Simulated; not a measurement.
The numbers below are computed, except where a source is named.
The thorium ion Th+, configuration [Rn] 6d1 7s1 7p1 (not the ground configuration). Level of theory: Dirac Kohn-Sham, LDA (Slater exchange, Perdew-Wang correlation), spin-unpolarised, spherical densities, point nucleus; open shells are shared between the two j in proportion to 2j + 1 (a radial shooting solver on a logarithmic mesh with Libxc functionals).

Spin-orbit splittings of the eigenvalues, e(l+1/2) - e(l-1/2), with zeta = 2 splitting/(2l+1) and mean radii in bohr:

shell	occ.	splitting (eV)	zeta (eV)	<r> j=l-1/2	<r> j=l+1/2
2p	6	3431	2288	0.04747	0.05743
3p	6	785.8	523.9	0.1431	0.1611
3d	10	161.3	64.51	0.1390	0.1444
4p	6	202.8	135.2	0.3304	0.3667
4d	10	37.49	15.00	0.3645	0.3755
4f	14	9.560	2.732	0.3677	0.3732
5p	6	46.78	31.19	0.7282	0.8079
5d	10	6.871	2.748	0.9137	0.9423
6p	6	8.099	5.399	1.705	1.921
6d	1	0.6638	0.2655	2.746	2.856
7p	1	1.094	0.7295	4.378	4.874

Run time: the run behind this took 0.23 s of wall time on one thread (processor not recorded).
